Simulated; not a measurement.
Trial structure: [ZnI2]+ (intended: bonds Zn1–I2, Zn1–I3), positions of Zn1 and I3 exchanged.

```xyz
3

Zn     0.2203    -1.9003     1.5215
I     -0.2203     1.9003    -1.5215
I      0.0000     0.0000     0.0000
```
Charge +1, spin multiplicity 2.

Level of theory: PBE0/def2-TZVP with def2 ECPs, unrestricted.

After 8 energy evaluations the energy has fallen by 19.0 kcal/mol and it keeps the bonding that the shown geometry already has, which is not the intended one. The end point (C∞v): minimum.

Final geometry:
```xyz
3

Zn     0.2431    -2.0969     1.6789
I     -0.2578     2.2234    -1.7802
I      0.0147    -0.1266     0.1013
```

Another start of this set ends 33.3 kcal/mol lower at this level (the intended structure, bonds Zn1–I2, Zn1–I3; D∞h). At the end point <S²> = 0.78. This linear structure has bending modes that are not degenerate, as happens for one component of a Π or Δ state; one real determinant describes such a state only in part. Spin–orbit coupling is left out, which matters for heavy atoms. The multiplicity was held at 2; other spin states were not compared, and one may lie lower. Bonds are judged by distance (1.2 times the sum of covalent radii, 1.32 for bridging hydrogen, 1.5 where pieces are held stiffly; atoms across a flat four-ring of two O, N, S or halogen bridges, and doubly bridged s-block atoms, are not joined).
